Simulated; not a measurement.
`CBC=S` + PH₃ → `CBP` + `C=S`  (ligand exchange at a B–C bond)

Computed with an electronic-structure code on PBE0-D4/def2-TZVP structures; ΔE is electronic, products minus reactants. CCSD(T)/CBS adds triple-zeta CCSD(T) − MP2 to the extrapolated MP2 energy (def2 sets, frozen cores). This one scheme is used for every species. DFT in def2-TZVPP. B3LYP here is the variant with VWN-RPA as its local correlation; programs differ in this. One conformer a species, not always the lowest.

CCSD(T)/CBS gives -4.9 kJ/mol.

Q: Another level gave -6.1 kJ/mol. Which?
A. B3LYP-D4/def2-TZVPP
B. revPBE-D4/def2-TZVPP
C. ωB97X-V/def2-TZVPP
D. LDA (SPW92)/def2-TZVPP

A: C. ωB97X-V -6.1, B3LYP-D4 -0.9, revPBE-D4 4.8, LDA (SPW92) 11.9 kJ/mol.

Largest T1 diagnostic among the species: 0.019.

From BLYP to BHLYP (50 % exact exchange), in def2-TZVPP and without D4, ΔE moves by −8.0 kJ/mol. At CCSD(T), def2-SVP lies +4.5 kJ/mol from the extrapolated value and def2-TZVPP +1.3 kJ/mol.

CCSD(T)/CBS has its own doubt, a few kJ/mol and more with outer-core shells, so smaller differences from it don't rank the levels.

Wall times of runs on species here (4 to 9 atoms): CCSD(T)/def2-SVP single point (4 runs), 0.2 to 2.6 s each; PBE0-D4/def2-TZVP vibrational analysis (4 runs), 8.5 to 98 s each. They ran on 2 threads of various Arm Neoverse and Intel Xeon processors (where recorded). Some hosts were shared, and the program was a development build.
